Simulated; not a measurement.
The numbers below are computed, except where a source is named.
Cl3+, 14 electrons, occupied as [Ne] 3s2 3p2.

Level of theory: scalar-relativistic Kohn-Sham, PBEsol, spin-unpolarised, spherical densities, point nucleus (a radial shooting solver on a logarithmic mesh with Libxc functionals).

Energy parts (eV):
total: -12459.908
kinetic: 12516.488
electron-nucleus: -29135.624
Hartree: 4869.634
exchange-correlation: -710.407

Orbitals (lengths in bohr, moments of r in powers of bohr):
orbital  occ.  eigenvalue (eV)      <r>
1s          2        -2793.324  0.09106
2s          2        -297.0562   0.4438
2p          6        -236.4637   0.4058
3s          2         -58.7851    1.396
3p          2         -45.0626    1.517

The highest occupied level is 3p at -45.063 eV. For comparison, the ionisation energy in NIST's Atomic Spectra Database is 53.2 eV (semi-empirical). In exact Kohn-Sham theory the highest level is minus the ionisation energy, but local and semilocal functionals leave it too shallow, through self-interaction and a potential that decays too fast; potentials with the right tail come closer.

Run on one thread of a shared host, so times are rough (Intel(R) Xeon(R) Platinum 8375C CPU @ 2.90GHz): 0.06 s of CPU time, 0.06 s wall, 13 iterations on 2476 mesh points.

Beside tabulated values, note that spin-unpolarised runs miss the spin-polarisation part of the exchange energy of open shells.
